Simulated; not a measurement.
Reactions of CH$_{4}$BFSi, SMILES `F[SiH]1BC1`.

Gas-phase electronic energies from the program, PBE0-D4/def2-TZVP geometries. CCSD(T)/CBS is the MP2 limit (def2-TZVPP, def2-QZVPP) plus CCSD(T) − MP2 in def2-TZVPP, frozen cores. def2 core potentials past Kr. For Br, Ge, I, In outer-core shells are correlated without core-valence functions, which leaves a few kJ/mol of doubt a bond. Scalar relativity is left out up to krypton. Each species was taken in one conformer, which may not be the lowest.

Task: Order these by ΔE at CCSD(T)/CBS, lowest first. (An estimate is asked.)
A. `F[SiH]1BC1` + `CB(N)Br` → `F[Si]1(Br)BC1` + `CBN`
B. `F[SiH]1BC1` + `CC(N)C=O` → `B1C[SiH2]1` + `CC(N)(F)C=O`
C. `F[SiH]1BC1` + `O[CH2][In]([F])[SiH3]` → `[SiH3][SiH]1BC1` + `O[CH2][In]([F])[F]`
D. `F[SiH]1BC1` + `[I][Al]1[CH2][GeH2]1` → `I[SiH]1BC1` + `[F][Al]1[CH2][GeH2]1`

Result: A (-14.1 kJ/mol), D (+2.5 kJ/mol), C (+76.3 kJ/mol), B (+165.2 kJ/mol).

Largest T1 diagnostic: 0.016, for `O[CH2][In]([F])[F]`.

Wall-clock times of runs on species here: PBE0-D4/def2-TZVP vibrational analysis (10 runs), 48 s to 3.1 min each. They ran on 2 to 4 threads of various AMD EPYC, Arm Neoverse and Intel Xeon processors (where recorded), plus one NVIDIA H100 GPU for one of the runs. Some shared hosts and GPUs; development build.
